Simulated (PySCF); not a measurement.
C₂H₁₀Al₂O₄, singlet, geometry from GFN2-xTB (such geometries of metal compounds can be far from the true shape); DF-HF/cc-pVDZ run with PySCF.

PySCF was given this input:
```python
from pyscf import gto, scf

mol = gto.M(
    atom='''
Al    1.27861664   -0.10478913   -0.00879224
Al   -1.27847983    0.10484609    0.02037651
C    -0.03670196    1.75562341   -0.31964601
H     0.98916116    1.90607584    0.06485734
H    -0.64017985    2.51850419    0.18371512
H    -0.01312590    2.02294181   -1.37683142
O     1.80905857   -0.01905133    1.54985466
H     2.01234836   -0.03476708    2.47020330
O     2.29792983    0.02830284   -1.29494058
H     2.83484455    0.05258999   -2.06927220
C     0.02934674   -1.75868539   -0.30314788
H    -0.98713227   -1.90523122    0.10693582
H     0.64463238   -2.51665061    0.19329687
H    -0.01915844   -2.03638178   -1.35680243
O    -1.77195451    0.03449775    1.59188330
H    -1.95345427    0.05928468    2.51657720
O    -2.32786724   -0.04076578   -1.23997014
H    -2.88291617   -0.07260220   -2.00112969
''',
    basis='cc-pvdz',
    verbose=4,
)

mf = scf.RHF(mol)
mf = mf.density_fit(auxbasis='def2-universal-jkfit')
mf.kernel()
mf.analyze()
```

Question: Predict the main parts of the log of this PySCF run.

Answer: 
```
PySCF version 2.14.0

[INPUT] verbose = 4
[INPUT] num. atoms = 18
[INPUT] num. electrons = 80
[INPUT] charge = 0
[INPUT] spin (= nelec alpha-beta = 2S) = 0
[INPUT] symmetry False subgroup None
[INPUT] Mole.unit = angstrom
[INPUT] Symbol           X                Y                Z      unit          X                Y                Z       unit  Magmom
[...]
nuclear repulsion = 572.371002552284
number of shells = 70
number of NR pGTOs = 308
number of NR cGTOs = 170
basis = cc-pvdz
ecp = {}

******** <class 'pyscf.df.df_jk.DFRHF'> ********
method = DFRHF
initial guess = minao
damping factor = 0
level_shift factor = 0
DIIS = <class 'pyscf.scf.diis.CDIIS'>
diis_start_cycle = 1
diis_space = 8
diis_damp = 0
SCF conv_tol = 1e-09
SCF conv_tol_grad = None
SCF max_cycles = 50
direct_scf = False
Set gradient conv threshold to 3.16228e-05
Initial guess from minao.
******** <class 'pyscf.df.df.DF'> ********
auxbasis = def2-universal-jkfit
init E= -865.889988046943
[...]
cycle= 1 E= -864.809898539848  delta_E= 1.08  |g|= 1.07  |ddm|=  3.5
[...]
cycle= 2 E= -864.977670582799  delta_E= -0.168  |g|= 0.653  |ddm|=  1.2
[...]
cycle= 3 E= -865.055830019178  delta_E= -0.0782  |g|= 0.0641  |ddm|= 0.49
[...]
cycle= 4 E= -865.057544941641  delta_E= -0.00171  |g|= 0.0093  |ddm|= 0.0993
[...]
cycle= 5 E= -865.05758700561  delta_E= -4.21e-05  |g|= 0.00243  |ddm|= 0.0155
[...]
cycle= 6 E= -865.057590679538  delta_E= -3.67e-06  |g|= 0.000624  |ddm|= 0.0051
[...]
cycle= 7 E= -865.057590919845  delta_E= -2.4e-07  |g|= 0.000168  |ddm|= 0.0013
[...]
cycle= 8 E= -865.057590939486  delta_E= -1.96e-08  |g|= 4.5e-05  |ddm|= 0.000393
[...]
cycle= 9 E= -865.057590940622  delta_E= -1.14e-09  |g|= 1.26e-05  |ddm|= 8.35e-05
[...]
cycle= 10 E= -865.057590940724  delta_E= -1.02e-10  |g|= 3.89e-06  |ddm|= 2.82e-05
[...]
Extra cycle  E= -865.057590940732  delta_E= -7.73e-12  |g|= 2.03e-06  |ddm|= 6.58e-06
converged SCF energy = -865.057590940732
**** SCF Summaries ****
Total Energy =                        -865.057590940731984
Nuclear Repulsion Energy =             572.371002552283812
One-electron Energy =                -2340.075167877088461
Two-electron Energy =                  902.646574384072778
Two-electron Coulomb Energy =          986.340419157181714
DFT Exchange-Correlation Energy =      -83.693844773108935
HOMO-LUMO gap [eV] =                    14.840271067144371
**** MO energy ****
[...]
 ** Mulliken pop on meta-lowdin orthogonal AOs  **
 ** Mulliken pop  **
 ** Mulliken atomic charges  **
charge of    0Al =      1.16852
charge of    1Al =      1.16852
charge of    2C =     -0.58157
charge of    3H =      0.11997
charge of    4H =      0.12431
charge of    5H =      0.11038
charge of    6O =     -0.82316
charge of    7H =      0.35182
charge of    8O =     -0.82195
charge of    9H =      0.35167
charge of   10C =     -0.58157
charge of   11H =      0.11997
charge of   12H =      0.12431
charge of   13H =      0.11038
charge of   14O =     -0.82316
charge of   15H =      0.35182
charge of   16O =     -0.82195
charge of   17H =      0.35167
Dipole moment(X, Y, Z, Debye): -0.00158, -0.00066, -0.13421
```
